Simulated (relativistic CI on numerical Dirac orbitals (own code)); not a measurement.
**Th³⁺ (5f) in a crystal field**

Calculated by Dirac-Coulomb-Breit CI, KLI orbitals optimised for each configuration, QED by a radiative potential, valence Slater integrals scaled by 0.85, one configuration in a parametric crystal field (own radial code).

Field parameters in Wybourne normalisation; cubic f-shell fields have B⁴₄ = √(5/14) B⁴₀ and B⁶₄ = −√(7/2) B⁶₀. The field is a parameter set, without covalency.

S is read from ⟨S²⟩ = S(S + 1).

Powder χT (cm³ K mol⁻¹) by Van Vleck's formula, with temperature-independent terms:

```tsv
Field	2 K	5 K	10 K	20 K	50 K	100 K	200 K	300 K
D3d, B20 = 5620, B40 = -3170, B43 = 3280, B60 = 160, B63 = -310, B66 = -580 cm⁻¹	0.436	0.436	0.437	0.44	0.446	0.457	0.48	0.502
D3h, B20 = 1800, B40 = -1900, B60 = -1210, B66 = 10 cm⁻¹	0.547	0.548	0.55	0.554	0.565	0.583	0.621	0.658
D3h, B20 = 2500, B40 = -370, B60 = -320, B66 = -10 cm⁻¹	0.55	0.551	0.553	0.557	0.569	0.589	0.628	0.664
D4h, B20 = 5000, B40 = -3350, B44 = -160, B60 = -1300, B64 = -1720 cm⁻¹	0.524	0.524	0.525	0.527	0.533	0.543	0.562	0.582
Oh, B40 = -3820, B60 = -2010 cm⁻¹	0.368	0.369	0.371	0.376	0.389	0.41	0.453	0.495
Oh, B40 = 3890, B60 = 1600 cm⁻¹	0.207	0.21	0.214	0.222	0.247	0.288	0.37	0.451
```

(1) For D3h, B20 = 1800, B40 = -1900, B60 = -1210, B66 = 10 cm⁻¹: what effective moment follows at 300 K?

Results:

(1) μ_eff = √(8χT) = 2.29 μB. The LS value g√(J(J + 1)) of the free ion's 2F°_5/2 level is 2.54 μB.
